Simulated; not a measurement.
Spin states of VO, started linear. Each multiplicity (2, 4, 6) was relaxed separately from this start (or a copy with other small noise):

```xyz
2

V     -0.0067     0.0155    -0.9970
O      0.0067    -0.0155     0.9970
```

Charge 0. Energies are electronic, without zero-point terms. Only these multiplicities were tried. The multiplicity alone is fixed; the spatial state is the one that the search reached.

Results with PBE0/def2-TZVP (unrestricted):

```
state    ΔE (kcal/mol)  <S²>  point group     bonding  Hessian
-------  -------------  ----  -----------  ----------  -------
doublet           15.9  1.78          C∞v  same bonds  minimum
quartet            0.0  3.81          C∞v  same bonds  minimum
sextet            60.8  8.76          C∞v  same bonds  minimum
```

- doublet: Bonds (Å): V1–O2 1.556.
- quartet: Distances (Å): V1–O2 1.568.
- sextet: Distances (Å): V1–O2 1.866.

doublet: <S²> is 1.78 against 0.75 for a pure state, so the energy is that of a mixture of spin states.
